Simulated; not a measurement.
Values are calculated unless marked as measured or tabulated.
Species: the copper ion Cu14+. Configuration: [Ne] 3s2 3p(1/2: 2, 3/2: 1). Code: a radial shooting solver on a logarithmic mesh with Libxc functionals. Model: Dirac Kohn-Sham, PBE, spin-unpolarised, spherical densities, finite nucleus; Fermi nuclear charge, rms radius 3.8823 fm.

Unscreened Slater integrals over Kohn-Sham orbitals (eV). Large and small components are both included.

integral,value
"F0(3p3/2,3p3/2)",40.237
"F2(3p3/2,3p3/2)",20.411
"F0(3p3/2,3p1/2)",40.418
"G2(3p3/2,3p1/2)",20.471
"F0(3p3/2,3s1/2)",40.053
"G1(3p3/2,3s1/2)",26.413
"F0(3p3/2,2p3/2)",53.577
"F2(3p3/2,2p3/2)",12.650
"G0(3p3/2,2p3/2)",5.0806
"G2(3p3/2,2p3/2)",5.4573
"F0(3p1/2,3p1/2)",40.602
"F0(3p1/2,3s1/2)",40.227
"G1(3p1/2,3s1/2)",26.431
"F0(3p1/2,2p3/2)",53.997
"G2(3p1/2,2p3/2)",5.4381
"F0(3s1/2,3s1/2)",39.939
"F0(3s1/2,2p3/2)",52.476
"G1(3s1/2,2p3/2)",5.0631
"F0(2p3/2,2p3/2)",120.77
"F2(2p3/2,2p3/2)",57.159

The run behind this took 0.05 s (wall time) on one thread (processor not recorded).
